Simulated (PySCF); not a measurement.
PySCF input for Cu(F) cation (CuF), SMILES [F][Cu] (connectivity only; charge and spin as stated), charge +1, multiplicity 2, B3LYP/def2-TZVPD. Coordinates come from a PBE0-D3(BJ)/def2-TZVPD optimisation. The spin state was assumed, not searched.

```python
import numpy as np
from pyscf import gto, scf, dft, lo
from pyscf.data import radii
from pyscf.prop.polarizability import uks as pol

mol = gto.M(
    atom='''
    Cu    0.00000000    0.00000000   -0.39972348
    F     0.00000000    0.00000000    1.28799789
    ''',
    basis='def2-TZVPD',
    charge=1,
    spin=1,
    max_memory=1600,
    verbose=4,
)
mf = dft.UKS(mol, xc='b3lyp').density_fit(auxbasis='def2-universal-jkfit')
mf.grids.level = 3
mf.conv_tol = 1e-10
mf.max_cycle = 100
mf.kernel()
fine, coarse = mf.grids, dft.Grids(mol).set(level=1).build(with_non0tab=True)
for _ in range(3):  # follow internal instabilities
    mf.grids = coarse
    mo, _, stable, _ = mf.stability(return_status=True, nroots=4)
    mf.grids = fine
    if stable:
        break
    mf.kernel(mf.make_rdm1(mo, mf.mo_occ))
mf.analyze()

dm = mf.make_rdm1()
dma, dmb = (dm[0], dm[1]) if dm.ndim == 3 else (dm / 2, dm / 2)
S, Zs, sl = mol.intor('int1e_ovlp'), mol.atom_charges(), mol.aoslice_by_atom()[:, 2:]
def atom_sum(d, blocks=sl):
    return np.array([d[p0:p1].sum() for p0, p1 in blocks])
pop = {'Mulliken': (atom_sum(np.diag(dma @ S)), atom_sum(np.diag(dmb @ S)))}
for name, c in (('lowdin', lo.orth_ao(mol, 'lowdin', pre_orth_ao=None)), ('meta_lowdin', lo.orth_ao(mol, 'meta_lowdin'))):
    c = S @ c
    pop[name] = (atom_sum(np.diag(c.T @ dma @ c)), atom_sum(np.diag(c.T @ dmb @ c)))

for name, (a, b) in pop.items():
    print(name, 'charges', (Zs - a - b).round(4), 'spin', (a - b).round(4))
PS, RS = (dma + dmb) @ S, (dma - dmb) @ S
mayer = np.array([[(PS[a:b, c:d] * PS[c:d, a:b].T + RS[a:b, c:d] * RS[c:d, a:b].T).sum() for c, d in sl] for a, b in sl])
c = S @ lo.orth_ao(mol, 'lowdin', pre_orth_ao=None)
wa, wb = c.T @ dma @ c, c.T @ dmb @ c
wiberg = np.array([[2 * (wa[a:b, e:f]**2 + wb[a:b, e:f]**2).sum() for e, f in sl] for a, b in sl])
for i in range(mol.natm):
    for j in range(i):
        if max(mayer[i, j], wiberg[i, j]) > 0.1:
            print(f'bond order {mol.atom_symbol(j)}{j + 1}-{mol.atom_symbol(i)}{i + 1}: Mayer {mayer[i, j]:.3f}, Wiberg (Lowdin) {wiberg[i, j]:.3f}')
# multipoles about the centre of nuclear charge
Zn = np.array([gto.charge(mol.atom_pure_symbol(i)) for i in range(mol.natm)])
O = Zn @ mol.atom_coords() / Zn.sum()
R = mol.atom_coords() - O
with mol.with_common_orig(O):
    r, rr = mol.intor('int1e_r'), mol.intor('int1e_rr').reshape(3, 3, mol.nao, mol.nao)
dip = (Zs @ R - np.einsum('xij,ij->x', r, dma + dmb)) * 2.541746473
q2 = np.einsum('a,ax,ay->xy', Zs, R, R) - np.einsum('xyij,ij->xy', rr, dma + dmb)
quad = (1.5 * q2 - 0.5 * np.trace(q2) * np.eye(3)) * 1.3450342
print('dipole / D', dip.round(4), 'traceless quadrupole (Buckingham) / D A', quad.round(4))
# charges fitted to the electrostatic potential on shells of 1.4 to 2.0 van der Waals radii
rv = radii.VDW[Zn]
leb = dft.LebedevGrid.MakeAngularGrid(50)[:, :3]
pts = np.vstack([p for s in (1.4, 1.6, 1.8, 2.0) for i in range(mol.natm) for p in [mol.atom_coord(i) + s * rv[i] * leb]
                 for p in [p[(np.linalg.norm(p[:, None] - mol.atom_coords(), axis=2) >= s * rv - 1e-6).all(1)]]])
A = 1 / np.linalg.norm(pts[:, None] - mol.atom_coords(), axis=2)
V = A @ Zs - np.hstack([np.einsum('gij,ij->g', mol.intor('int1e_grids', grids=p), dma + dmb) for p in np.array_split(pts, 40)])
n = mol.natm
esp = np.linalg.solve(np.block([[A.T @ A, np.ones((n, 1))], [np.ones((1, n)), np.zeros((1, 1))]]), np.r_[A.T @ V, mol.charge])[:n]
print('ESP charges', esp.round(4))
p = pol.Polarizability(mf)
p.max_cycle_cphf = 60
try:
    alpha = p.polarizability()
except RuntimeError as err:
    print('polarisability failed:', err)
```

It prints:

```
[...]
MO #31  energy= -0.032169269020742 | -0.0316236496524159 occ= 0 | 0
MO #32  energy= 0.0149539375551575 | 0.017661448157471  occ= 0 | 0
MO #33  energy= 0.0641028406388455 | 0.065687330698878  occ= 0 | 0
MO #34  energy= 0.0641028614279728 | 0.0656873369540062 occ= 0 | 0
MO #35  energy= 0.0728888130603935 | 0.0744887076355566 occ= 0 | 0
MO #36  energy= 0.194397838382571  | 0.203546450430196  occ= 0 | 0
MO #37  energy= 0.313701941153018  | 0.313497123331219  occ= 0 | 0
MO #38  energy= 0.313702051165991  | 0.313497214581323  occ= 0 | 0
MO #39  energy= 0.403525314817585  | 0.408441995201626  occ= 0 | 0
MO #40  energy= 0.449244347168254  | 0.453028510185139  occ= 0 | 0
MO #41  energy= 0.449244376906923  | 0.453028524389472  occ= 0 | 0
MO #42  energy= 0.518478208530736  | 0.521987772272052  occ= 0 | 0
MO #43  energy= 0.518478235056789  | 0.521987813791622  occ= 0 | 0
MO #44  energy= 0.558161609032871  | 0.566690820737008  occ= 0 | 0
MO #45  energy= 0.558162040386398  | 0.566691540492986  occ= 0 | 0
MO #46  energy= 0.731616637523653  | 0.748952799403883  occ= 0 | 0
MO #47  energy= 0.745988041426011  | 0.74895284044237   occ= 0 | 0
MO #48  energy= 0.745988101991462  | 0.756264513613571  occ= 0 | 0
MO #49  energy= 0.795302349178991  | 0.805701086099826  occ= 0 | 0
MO #50  energy= 0.935123907567359  | 0.944102170604758  occ= 0 | 0
MO #51  energy= 1.63469504334893   | 1.65434150400802   occ= 0 | 0
MO #52  energy= 1.72860657369844   | 1.74099926695769   occ= 0 | 0
MO #53  energy= 1.72860678786455   | 1.7409993546468    occ= 0 | 0
MO #54  energy= 2.01258746753193   | 2.01532492608386   occ= 0 | 0
MO #55  energy= 2.01258774100634   | 2.01532523391254   occ= 0 | 0
MO #56  energy= 2.04670152970931   | 2.06498415092365   occ= 0 | 0
MO #57  energy= 2.04670156115781   | 2.06498419179489   occ= 0 | 0
MO #58  energy= 2.20538473274636   | 2.22864457005933   occ= 0 | 0
MO #59  energy= 2.81277241278546   | 2.83048297653751   occ= 0 | 0
MO #60  energy= 3.02329604248691   | 3.06776094051254   occ= 0 | 0
MO #61  energy= 3.06713543495755   | 3.07450278469655   occ= 0 | 0
MO #62  energy= 3.06713546171409   | 3.07450285724638   occ= 0 | 0
MO #63  energy= 3.23412134803488   | 3.24880088666377   occ= 0 | 0
MO #64  energy= 3.23412172770178   | 3.24880529316492   occ= 0 | 0
MO #65  energy= 3.30567101442002   | 3.31342629539215   occ= 0 | 0
MO #66  energy= 3.30567113997536   | 3.31342644728956   occ= 0 | 0
MO #67  energy= 3.59323646665406   | 3.62959597847544   occ= 0 | 0
MO #68  energy= 3.9243993626933    | 3.9524836334617    occ= 0 | 0
MO #69  energy= 5.31301934078463   | 5.32818653830057   occ= 0 | 0
MO #70  energy= 5.31301952122995   | 5.32820215828792   occ= 0 | 0
MO #71  energy= 5.32375071932226   | 5.34605559228505   occ= 0 | 0
MO #72  energy= 5.32375484736199   | 5.34605559233113   occ= 0 | 0
MO #73  energy= 5.32809852608019   | 5.34859925556633   occ= 0 | 0
MO #74  energy= 5.32809852609957   | 5.34859939731365   occ= 0 | 0
MO #75  energy= 5.41816770793859   | 5.47077227842046   occ= 0 | 0
MO #76  energy= 6.60370951415116   | 6.62138082702084   occ= 0 | 0
MO #77  energy= 6.60372222623776   | 6.62139296164388   occ= 0 | 0
MO #78  energy= 6.62095944296276   | 6.63779936964326   occ= 0 | 0
MO #79  energy= 6.62095945659455   | 6.63779936972619   occ= 0 | 0
MO #80  energy= 6.63579434832346   | 6.64747900908559   occ= 0 | 0
MO #81  energy= 6.63579434833241   | 6.64747905964643   occ= 0 | 0
MO #82  energy= 6.72784021762308   | 6.75761621825349   occ= 0 | 0
MO #83  energy= 8.19412009053093   | 8.20000989474919   occ= 0 | 0
MO #84  energy= 8.19425093830487   | 8.20014262309961   occ= 0 | 0
MO #85  energy= 8.20136206966346   | 8.2375272472367    occ= 0 | 0
MO #86  energy= 8.2013621086825    | 8.23752732574762   occ= 0 | 0
MO #87  energy= 8.42208391925984   | 8.46913045546869   occ= 0 | 0
MO #88  energy= 56.6352704545317   | 56.6459425778343   occ= 0 | 0

To work with the spin densities directly, `use mulliken_meta_spin()` only printing them here.

 ** Mulliken spin pop alpha/beta on meta-lowdin orthogonal AOs **
 ** Mulliken Spin Density (per AO)  **
spin_pop of  0 Cu 1s        0.00000
spin_pop of  0 Cu 2s       -0.00000
spin_pop of  0 Cu 3s        0.00002
spin_pop of  0 Cu 4s        0.05367
spin_pop of  0 Cu 5s        0.00266
spin_pop of  0 Cu 6s        0.00000
spin_pop of  0 Cu 2px      -0.00000
spin_pop of  0 Cu 2py      -0.00000
spin_pop of  0 Cu 2pz      -0.00000
spin_pop of  0 Cu 3px       0.00000
spin_pop of  0 Cu 3py       0.00000
spin_pop of  0 Cu 3pz       0.00012
spin_pop of  0 Cu 4px      -0.00027
spin_pop of  0 Cu 4py      -0.00027
spin_pop of  0 Cu 4pz       0.00168
spin_pop of  0 Cu 5px       0.00001
spin_pop of  0 Cu 5py       0.00001
spin_pop of  0 Cu 5pz       0.00002
spin_pop of  0 Cu 6px       0.00003
spin_pop of  0 Cu 6py       0.00003
spin_pop of  0 Cu 6pz       0.00004
spin_pop of  0 Cu 3dxy     -0.00010
spin_pop of  0 Cu 3dyz     -0.00009
spin_pop of  0 Cu 3dz^2     0.57474
spin_pop of  0 Cu 3dxz     -0.00009
spin_pop of  0 Cu 3dx2-y2   -0.00010
spin_pop of  0 Cu 4dxy      0.00006
spin_pop of  0 Cu 4dyz      0.00021
spin_pop of  0 Cu 4dz^2     0.00064
spin_pop of  0 Cu 4dxz      0.00021
spin_pop of  0 Cu 4dx2-y2    0.00006
spin_pop of  0 Cu 5dxy      0.00002
spin_pop of  0 Cu 5dyz      0.00001
spin_pop of  0 Cu 5dz^2     0.00007
spin_pop of  0 Cu 5dxz      0.00001
spin_pop of  0 Cu 5dx2-y2    0.00002
spin_pop of  0 Cu 6dxy      0.00002
spin_pop of  0 Cu 6dyz      0.00002
spin_pop of  0 Cu 6dz^2     0.00024
spin_pop of  0 Cu 6dxz      0.00002
spin_pop of  0 Cu 6dx2-y2    0.00002
spin_pop of  0 Cu 4f-3     -0.00000
spin_pop of  0 Cu 4f-2      0.00000
spin_pop of  0 Cu 4f-1     -0.00001
spin_pop of  0 Cu 4f+0      0.00003
spin_pop of  0 Cu 4f+1     -0.00001
spin_pop of  0 Cu 4f+2      0.00000
spin_pop of  0 Cu 4f+3     -0.00000
spin_pop of  1 F 1s       -0.00000
spin_pop of  1 F 2s       -0.00063
spin_pop of  1 F 3s        0.00111
spin_pop of  1 F 4s        0.00002
spin_pop of  1 F 5s        0.00019
spin_pop of  1 F 6s        0.00018
spin_pop of  1 F 2px       0.00047
spin_pop of  1 F 2py       0.00047
spin_pop of  1 F 2pz       0.36209
spin_pop of  1 F 3px      -0.00035
spin_pop of  1 F 3py      -0.00035
spin_pop of  1 F 3pz       0.00095
spin_pop of  1 F 4px      -0.00000
spin_pop of  1 F 4py      -0.00000
spin_pop of  1 F 4pz       0.00063
spin_pop of  1 F 5px      -0.00001
spin_pop of  1 F 5py      -0.00001
spin_pop of  1 F 5pz       0.00072
spin_pop of  1 F 3dxy     -0.00000
spin_pop of  1 F 3dyz     -0.00003
spin_pop of  1 F 3dz^2     0.00011
spin_pop of  1 F 3dxz     -0.00003
spin_pop of  1 F 3dx2-y2   -0.00000
spin_pop of  1 F 4dxy      0.00000
spin_pop of  1 F 4dyz     -0.00001
spin_pop of  1 F 4dz^2     0.00041
spin_pop of  1 F 4dxz     -0.00001
spin_pop of  1 F 4dx2-y2    0.00000
spin_pop of  1 F 5dxy      0.00000
spin_pop of  1 F 5dyz     -0.00000
spin_pop of  1 F 5dz^2     0.00030
spin_pop of  1 F 5dxz     -0.00000
spin_pop of  1 F 5dx2-y2    0.00000
spin_pop of  1 F 4f-3      0.00000
spin_pop of  1 F 4f-2     -0.00000
spin_pop of  1 F 4f-1      0.00002
spin_pop of  1 F 4f+0      0.00002
spin_pop of  1 F 4f+1      0.00002
spin_pop of  1 F 4f+2     -0.00000
spin_pop of  1 F 4f+3      0.00000
 ** Mulliken Spin Density (per atom)  **
spin density of  0 Cu =      0.63374
spin density of  1 F =      0.36626
 ** Mulliken pop alpha/beta on meta-lowdin orthogonal AOs **
 ** Mulliken pop       alpha | beta **
pop of  0 Cu 1s        0.99999 | 0.99999
pop of  0 Cu 2s        0.99988 | 0.99988
pop of  0 Cu 3s        0.99966 | 0.99965
pop of  0 Cu 4s        0.09337 | 0.03970
pop of  0 Cu 5s        0.00435 | 0.00169
pop of  0 Cu 6s        0.00046 | 0.00045
pop of  0 Cu 2px       0.99998 | 0.99999
pop of  0 Cu 2py       0.99998 | 0.99999
pop of  0 Cu 2pz       0.99998 | 0.99999
pop of  0 Cu 3px       0.99996 | 0.99996
pop of  0 Cu 3py       0.99996 | 0.99996
pop of  0 Cu 3pz       0.99995 | 0.99984
pop of  0 Cu 4px       0.00399 | 0.00426
pop of  0 Cu 4py       0.00399 | 0.00426
pop of  0 Cu 4pz       0.00223 | 0.00056
pop of  0 Cu 5px       0.00008 | 0.00007
pop of  0 Cu 5py       0.00008 | 0.00007
pop of  0 Cu 5pz       0.00041 | 0.00039
pop of  0 Cu 6px       0.00045 | 0.00042
pop of  0 Cu 6py       0.00045 | 0.00042
pop of  0 Cu 6pz       0.00005 | 0.00001
pop of  0 Cu 3dxy      0.99947 | 0.99957
pop of  0 Cu 3dyz      0.99789 | 0.99799
pop of  0 Cu 3dz^2     0.98074 | 0.40600
pop of  0 Cu 3dxz      0.99789 | 0.99799
pop of  0 Cu 3dx2-y2    0.99947 | 0.99957
pop of  0 Cu 4dxy      0.00023 | 0.00017
pop of  0 Cu 4dyz      0.00072 | 0.00051
pop of  0 Cu 4dz^2     0.00066 | 0.00002
pop of  0 Cu 4dxz      0.00072 | 0.00051
pop of  0 Cu 4dx2-y2    0.00023 | 0.00017
pop of  0 Cu 5dxy      0.00004 | 0.00002
pop of  0 Cu 5dyz      0.00005 | 0.00004
pop of  0 Cu 5dz^2     0.00021 | 0.00014
pop of  0 Cu 5dxz      0.00005 | 0.00004
pop of  0 Cu 5dx2-y2    0.00004 | 0.00002
pop of  0 Cu 6dxy      0.00022 | 0.00021
pop of  0 Cu 6dyz      0.00041 | 0.00039
pop of  0 Cu 6dz^2     0.00029 | 0.00005
pop of  0 Cu 6dxz      0.00041 | 0.00039
pop of  0 Cu 6dx2-y2    0.00022 | 0.00021
pop of  0 Cu 4f-3      0.00000 | 0.00000
pop of  0 Cu 4f-2      0.00000 | 0.00000
pop of  0 Cu 4f-1      0.00002 | 0.00002
pop of  0 Cu 4f+0      0.00005 | 0.00001
pop of  0 Cu 4f+1      0.00002 | 0.00002
pop of  0 Cu 4f+2      0.00000 | 0.00000
pop of  0 Cu 4f+3      0.00000 | 0.00000
pop of  1 F 1s        0.99998 | 0.99998
pop of  1 F 2s        0.97453 | 0.97516
pop of  1 F 3s        0.00160 | 0.00048
pop of  1 F 4s        0.00004 | 0.00002
pop of  1 F 5s        0.00023 | 0.00004
pop of  1 F 6s        0.00021 | 0.00003
pop of  1 F 2px       0.99201 | 0.99154
pop of  1 F 2py       0.99201 | 0.99154
pop of  1 F 2pz       0.93390 | 0.57181
pop of  1 F 3px       0.00153 | 0.00188
pop of  1 F 3py       0.00153 | 0.00188
pop of  1 F 3pz       0.00112 | 0.00017
pop of  1 F 4px       0.00001 | 0.00001
pop of  1 F 4py       0.00001 | 0.00001
pop of  1 F 4pz       0.00098 | 0.00034
pop of  1 F 5px       0.00021 | 0.00023
pop of  1 F 5py       0.00021 | 0.00023
pop of  1 F 5pz       0.00093 | 0.00021
pop of  1 F 3dxy      0.00000 | 0.00000
pop of  1 F 3dyz      0.00108 | 0.00112
pop of  1 F 3dz^2     0.00230 | 0.00219
pop of  1 F 3dxz      0.00108 | 0.00112
pop of  1 F 3dx2-y2    0.00000 | 0.00000
pop of  1 F 4dxy      0.00001 | 0.00001
pop of  1 F 4dyz      0.00088 | 0.00089
pop of  1 F 4dz^2     0.00131 | 0.00089
pop of  1 F 4dxz      0.00088 | 0.00089
pop of  1 F 4dx2-y2    0.00001 | 0.00001
pop of  1 F 5dxy      0.00002 | 0.00002
pop of  1 F 5dyz      0.00069 | 0.00069
pop of  1 F 5dz^2     0.00056 | 0.00026
pop of  1 F 5dxz      0.00069 | 0.00069
pop of  1 F 5dx2-y2    0.00002 | 0.00002
pop of  1 F 4f-3      0.00000 | 0.00000
pop of  1 F 4f-2      0.00000 | 0.00000
pop of  1 F 4f-1      0.00003 | 0.00001
pop of  1 F 4f+0      0.00004 | 0.00003
pop of  1 F 4f+1      0.00003 | 0.00001
pop of  1 F 4f+2      0.00000 | 0.00000
pop of  1 F 4f+3      0.00000 | 0.00000
In total            19.00000 | 18.00000
 [note: PySCF takes these on meta-Lowdin orbitals]
 ** Mulliken atomic charges   ( Nelec_alpha | Nelec_beta ) **
charge of  0Cu =      1.45506  (    14.08934     13.45560 )
charge of  1F =     -0.45506  (     4.91066      4.54440 )

WARN: System has nonzero charge 1; the dipole moment is origin-dependent.
Location of origin: [0. 0. 0.]

Dipole moment(X, Y, Z, Debye): -0.00002, -0.00009, -4.67443
Mulliken charges [ 1.4635 -0.4635] spin [0.6011 0.3989]
lowdin charges [ 1.2623 -0.2623] spin [0.6337 0.3663]
meta_lowdin charges [ 1.4551 -0.4551] spin [0.6337 0.3663]
bond order Cu1-F2: Mayer 0.716, Wiberg (Lowdin) 1.511
dipole / D [-0.0000e+00 -1.0000e-04 -4.6744e+00] traceless quadrupole (Buckingham) / D A [[-2.945e-01 -0.000e+00  1.000e-04]
 [-0.000e+00 -2.945e-01  3.000e-04]
 [ 1.000e-04  3.000e-04  5.890e-01]]
ESP charges [ 1.3462 -0.3462]
Isotropic polarizability 14.2623035599
Polarizability anisotropy 11.8363781242
```

The run converged.

Cost: about 50 core-seconds (a rough figure).
